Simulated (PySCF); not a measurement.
C$_{8}$H$_{11}$, charge +1, singlet, geometry from GFN2-xTB (a state made from the parent by changing its charge). Base run: CAMB3LYP/STO-3G (PySCF).

PySCF was given this input:
```python
from pyscf import gto, scf, dft

mol = gto.Mole()
mol.atom = '''
    C    -0.71344233    1.27617621    0.00342689
    C     0.50351216    1.61987803    0.09648157
    C     1.78267274    0.81938246   -0.02449146
    C     1.58603790   -0.63833437   -0.43355591
    C     0.72722344   -1.38747957    0.54609274
    C    -0.59858207   -1.42679592    0.52955063
    C    -1.45343811   -0.76087946   -0.50319193
    C    -1.96923710    0.68504544   -0.07082230
    H     0.68598264    2.67122401    0.31568371
    H     2.26867123    0.87586435    0.95317038
    H     2.42284070    1.32851336   -0.74758960
    H     1.16279537   -0.68608200   -1.43868999
    H     2.57346982   -1.10016929   -0.47547407
    H     1.25442682   -1.91708495    1.32523645
    H    -1.12652077   -1.97733575    1.29367870
    H    -0.94361365   -0.69359030   -1.46511511
    H    -2.37906891   -1.32231078   -0.64652126
    H    -2.49331511    0.62474616    0.88351931
    H    -2.61414783    1.07426825   -0.85883986
'''
mol.basis = 'sto-3g'
mol.charge = 1
mol.verbose = 4
mol.build()

mf = dft.RKS(mol)
mf.xc = 'camb3lyp'
mf.kernel()
mf.analyze()
```

The job was repeated with other settings on one machine. Differences are taken from exact integrals (base: -307.163762 Eh). The cheapest run took roughly 9 core-seconds.

```json
[
 {"setting": "auxbasis = autoaux", "fitting functions": "605", "cost, times the cheapest (rough)": "1", "difference in total energy (µEh)": "-10310"},
 {"setting": "auxbasis = default (with mf = mf.density_fit())", "fitting functions": "798", "cost, times the cheapest (rough)": "1", "difference in total energy (µEh)": "-2185"},
 {"setting": "auxbasis = def2-svp-ri", "fitting functions": "538", "cost, times the cheapest (rough)": "1", "difference in total energy (µEh)": "-15178"},
 {"setting": "auxbasis = cc-pvtz-ri", "fitting functions": "978", "cost, times the cheapest (rough)": "1", "difference in total energy (µEh)": "-2245"},
 {"setting": "auxbasis = def2-tzvp-ri", "fitting functions": "773", "cost, times the cheapest (rough)": "1", "difference in total energy (µEh)": "-1723"},
 {"setting": "auxbasis = def2-universal-jfit", "fitting functions": "513", "cost, times the cheapest (rough)": "1", "difference in total energy (µEh)": "-2807"},
 {"setting": "auxbasis = even-tempered beta=2.0", "fitting functions": "455", "cost, times the cheapest (rough)": "1", "difference in total energy (µEh)": "-10393"},
 {"setting": "auxbasis = def2-universal-jkfit", "fitting functions": "798", "cost, times the cheapest (rough)": "1", "difference in total energy (µEh)": "-2185"},
 {"setting": "base", "fitting functions": "-", "cost, times the cheapest (rough)": "4", "difference in total energy (µEh)": "reference"},
 {"setting": "only_dfj = on; auxbasis = def2-universal-jfit", "fitting functions": "513", "cost, times the cheapest (rough)": "5", "difference in total energy (µEh)": "-3519"}
]
```

Errors of the fitted Coulomb and exchange terms can cancel in the total.

Times come from a shared machine, hold the start-up and are rough.
